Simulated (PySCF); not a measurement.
tungsten atom (W), quintet (core potentials on W).

Here is a job for PySCF.
```python
from pyscf import gto, scf, dft

mol = gto.M(
    atom='''
W     0.00000000    0.00000000    0.00000000
''',
    basis='def2-svp',
    ecp={'W': 'def2-svp'},
    spin=4,
    verbose=4,
)

mf = dft.UKS(mol)
mf.xc = 'b97m_v'
mf.kernel()
```

What does this run give for the number of basis functions, total energy, HOMO energy, dipole moment, <S^2>?


```yaml
number_of_basis_functions: 32
total_energy: -66.9068 Eh
HOMO energy: -4.47 eV
dipole_moment: 0.00 D
"<S^2>": 6.013
```

These values belong to the state on which the SCF converged, which isn't shown to be the lowest.
